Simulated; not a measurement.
Reactions of CH6BClOSi, SMILES `COB([SiH3])Cl`.

Calculated with an electronic-structure code (gas phase, PBE0-D4/def2-TZVP geometries, no zero-point term in ΔE). CCSD(T)/CBS adds triple-zeta CCSD(T) − MP2 to the extrapolated MP2 energy (def2 sets, frozen cores). This one scheme is used for every species. Functionals use def2-TZVPP. For Se outer-core shells are correlated without core-valence functions, which leaves a few kJ/mol of doubt a bond. Scalar relativity is left out up to krypton. One conformer a species, not always the lowest. Close contacts that the SMILES don't draw, and that count in the energies: Se···B 2.35 Å in `CBC[SeH]`.

```
                                                           reaction  PBE-D4 (eV)  MP2/CBS(def2) (eV)  r2SCAN-D4 (eV)  ωB97X-V (eV)
                    `COB([SiH3])Cl` + `CCO` → `CCO[SiH3]` + `COBCl`        -0.85               -1.14           -1.03         -1.07
                                  `COB([SiH3])Cl` → `CB(Cl)[SiH2]O`        -0.33               -0.51           -0.40         -0.36
      `COB([SiH3])Cl` + `B1C[SiH2]1` → `[SiH3]C1B[SiH2]1` + `COBCl`        -0.30               -0.53           -0.41         -0.47
           `COB([SiH3])Cl` + `[AlH3]` → `CO[B]([AlH2])[SiH3]` + HCl         1.27                1.52            1.40          1.42
          `COB([SiH3])Cl` + `NC(N)=O` → `CNC(N)=O` + `OB([SiH3])Cl`        -0.24               -0.28           -0.24         -0.24
        `COB([SiH3])Cl` + `CBC[SeH]` → `CBB([SiH3])Cl` + `COC[SeH]`         2.55                2.82            2.61          2.54
                    `COB([SiH3])Cl` + HCl → `[SiH3]B(Cl)Cl` + CH₃OH         0.57                0.58            0.61          0.62
`COB([SiH3])Cl` + `ClC1O[SiH2]1` → `COB(Cl)Cl` + `[SiH3]C1O[SiH2]1`        -1.36               -1.61           -1.49         -1.48
               `COB([SiH3])Cl` + `OCF` → `OC(F)B([SiH3])Cl` + CH₃OH         1.63                1.72            1.69          1.66
                `COB([SiH3])Cl` + `N=CO` → `[SiH3]BCl` + `COC(=N)O`         1.68                1.77            1.66          1.63
```

**Question.** Give the CCSD(T)/CBS values in the same order. (Estimate.)

**Answer.** The program gave: -1.07, -0.44, -0.45, 1.39, -0.26, 2.67, 0.62, -1.52, 1.67, 1.73 eV.

Largest T1 diagnostic: 0.015, for `CO[B]([AlH2])[SiH3]`.

Wall-clock times of runs on species here (2 to 13 atoms): PBE-D4/def2-TZVPP single point (26 runs), 0.25 to 4.8 s each on 2 to 4 threads; PBE0-D4/def2-TZVPP single point (26 runs), 0.2 to 6 s each on 2 to 4 threads; r2SCAN-D4/def2-TZVPP single point (26 runs), 0.6 to 10 s each on 2 to 4 threads; PBE0-D4/def2-TZVP relaxation (26 runs), 0.65 s to 2.3 min each on 2 to 4 threads; CCSD(T)/def2-TZVPP single point (26 runs), 0.25 s to 11 min each on 2 to 4 threads, plus one NVIDIA H100 GPU for one of the runs; PBE0-D4/def2-TZVP vibrational analysis (19 runs), 1.5 s to 4 min each on 2 to 4 threads. They ran on various AMD EPYC and Arm Neoverse processors (where recorded). Some hosts and some GPUs were shared, so the times are rough. The program was a development build.
